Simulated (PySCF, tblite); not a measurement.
Isomers of C6H9N3, one GFN2-xTB conformer each. Single-point energies are computed at PBE0/pcSseg-1 (PySCF, gas phase, no added dispersion term), electronic only.

Problem. Rank them by PBE0/pcSseg-1 energy, lowest first (kcal/mol).
A. `Cc1nnnc(C)c1C` (4,5,6-trimethyl-1,2,3-triazine)
B. `[CH3:1][CH:2]([CH3:3])[c:4]1[cH:5][n:6][cH:7][n:8][n:9]1` with C1–C2–C4–C5 118°
C. `[CH3:1][CH:2]([CH3:3])[c:4]1[cH:5][cH:6][n:7][n:8][n:9]1` with C1–C2–C4–C5 -119°
D. `[CH3:1][c:2]1[n:3][nH:4][n:5][c:6]1[CH:7]1[CH2:8][CH2:9]1` with N5–C6–C7–C8 -35°
E. `[CH3:1][CH2:2][c:3]1[n:4][cH:5][n:6][n:7][c:8]1[CH3:9]` with C1–C2–C3–N4 3°
F. `[CH2:1]=[CH:2][c:3]1[n:4][n:5]([CH3:6])[n:7][c:8]1[CH3:9]` with C1–C2–C3–N4 2°
G. `[CH3:1][CH2:2][c:3]1[cH:4][n:5][n:6][n:7][c:8]1[CH3:9]` with C1–C2–C3–C4 88°
H. `[CH2:1]=[CH:2][n:3]1[cH:4][c:5]([CH2:6][CH3:7])[n:8][n:9]1` with C1–C2–N3–C4 0°, C4–C5–C6–C7 86°
I. `[CH3:1][CH2:2][CH2:3][c:4]1[n:5][cH:6][n:7][cH:8][n:9]1` with C1–C2–C3–C4 180°, C2–C3–C4–N5 -89°
J. `[CH2:1]=[CH:2][CH2:3][n:4]1[cH:5][c:6]([CH3:7])[n:8][n:9]1` with C1–C2–C3–N4 -128°, C2–C3–N4–C5 63°

Solution. I (0.0), E (23.1), F (27.2), B (28.8), D (30.3), A (36.2), H (37.3), J (38.5), G (42.0), C (45.0).

As drawn, the highest has an N–N linkage, which the lowest lacks. Neighbours under 2.5 kcal/mol apart (C=Cc1nn(C)nc1C and CC(C)c1cncnn1; CC(C)c1cncnn1 and Cc1n[nH]nc1C1CC1; Cc1nnnc(C)c1C and C=Cn1cc(CC)nn1; C=Cn1cc(CC)nn1 and C=CCn1cc(C)nn1) can change places with a better method, another conformer or zero-point energy. GFN2-xTB itself gives, in the same order: 0.0, 19.2, 21.9, 25.0, 24.2, 27.0, 28.7, 32.1, 33.5, 38.0. Both levels put the same isomer lowest; measured from each level's own lowest isomer, the values differ by up to 9.2 kcal/mol (Cc1nnnc(C)c1C: 27.0 against 36.2).

Problem. Which frontier levels, dipoles and rotational constants go with these structures?

Solution. 
```csv
SMILES,"HOMO (eV, PBE0/pcSseg-1)",LUMO (eV),dipole (D),"A, B, C (MHz)"
CCCc1ncncn1,-7.79,-1.40,1.01,"4814, 924.5, 836.0"
CCc1ncnnc1C,-6.66,-1.66,3.64,"2576, 1564, 991.0"
C=Cc1nn(C)nc1C,-6.52,-0.73,0.46,"2415, 1481, 928.6"
CC(C)c1cncnn1,-6.77,-1.99,2.75,"3577, 1170, 1086"
Cc1n[nH]nc1C1CC1,-6.88,0.10,0.75,"3034, 1327, 1001"
Cc1nnnc(C)c1C,-6.74,-1.42,6.01,"2395, 1800, 1047"
C=Cn1cc(CC)nn1,-7.21,-1.16,3.88,"4211, 973.3, 843.8"
C=CCn1cc(C)nn1,-7.16,-0.29,4.49,"4251, 941.9, 816.4"
CCc1cnnnc1C,-6.86,-1.55,6.04,"2630, 1500, 1042"
CC(C)c1ccnnn1,-6.98,-1.72,5.06,"3585, 1167, 1084"
```

Problem. What happens when harmonic zero-point energies from GFN2-xTB frequencies are added?

Solution. 
| SMILES | ZPE (kcal/mol) | electronic (kcal/mol) | with ZPE (kcal/mol) |
| --- | --- | --- | --- |
| CCCc1ncncn1 | 91.6 | 0.0 | 0.0 |
| CCc1ncnnc1C | 90.6 | 23.1 | 22.2 |
| C=Cc1nn(C)nc1C | 90.3 | 27.2 | 25.9 |
| CC(C)c1cncnn1 | 90.9 | 28.8 | 28.1 |
| Cc1n[nH]nc1C1CC1 | 91.9 | 30.3 | 30.6 |
| Cc1nnnc(C)c1C | 90.0 | 36.2 | 34.7 |
| C=Cn1cc(CC)nn1 | 90.9 | 37.3 | 36.6 |
| C=CCn1cc(C)nn1 | 90.4 | 38.5 | 37.3 |
| CCc1cnnnc1C | 90.7 | 42.0 | 41.1 |
| CC(C)c1ccnnn1 | 90.7 | 45.0 | 44.1 |

The zero-point energies span 1.9 kcal/mol. The order is unchanged.

Wall time of the runs with 18 atoms in the input, where recorded: PBE0/pcSseg-1 NMR shielding in PySCF (10 runs), 29 s to 1.8 min each. They ran on one thread of various Arm Neoverse and Intel Xeon processors (where recorded). The times give a sense of scale. Some hosts were shared with other jobs, which can slow a run.
